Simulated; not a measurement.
The numbers below are computed, except where a source is named.
Kinetic energies: the exact non-interacting value of the Kohn-Sham orbitals and orbital-free approximations, as 100 (|E| - |E exact|)/|E exact|, negative where the magnitude is too small. Species: Ra2+ [Rn]; Cu [Ar] 3d10 4s1; P4+ [Ne] 3s1; Am [Rn] 5f7 7s2. Code: a radial shooting solver on a logarithmic mesh with Libxc functionals. Model: non-relativistic Kohn-Sham, exchange-only PBE, spin-polarised, spherical densities, point nucleus. Every spin shell is full or empty, so the densities are truly spherical. Functionals are evaluated on that one density, not self-consistently.

| functional | Ra2+ | Cu | P4+ | Am |
|---|---|---|---|---|
| exact (hartree) | 23092.3 | 1638.96 | 336.600 | 27694.4 |
| Thomas-Fermi | -4.46 | -6.46 | -7.41 | -4.35 |
| von Weizsacker | -65.72 | -50.06 | -37.10 | -66.59 |
| TF + vW | +29.82 | +43.48 | +55.49 | +29.06 |
| TF + vW/9 | -0.65 | -0.91 | -0.42 | -0.64 |
| TF + vW/5 | +2.40 | +3.53 | +5.17 | +2.33 |
| LC94 | +0.04 | -0.15 | +0.24 | +0.04 |
| APBEK | +0.06 | -0.06 | +0.36 | +0.06 |
| Perdew 92 | -0.64 | -0.90 | -0.40 | -0.63 |
| PG1 | +11.97 | +18.72 | +26.22 | +11.62 |
| DePristo-Kress | -0.18 | -0.23 | +0.17 | -0.19 |
| Ernzerhof | -0.45 | -0.52 | +0.33 | -0.45 |

Cost: 4 timed runs behind this took 0.1 to 0.32 s of wall time each, on one thread of Arm Neoverse V2. The hosts were shared, so the times are rough.
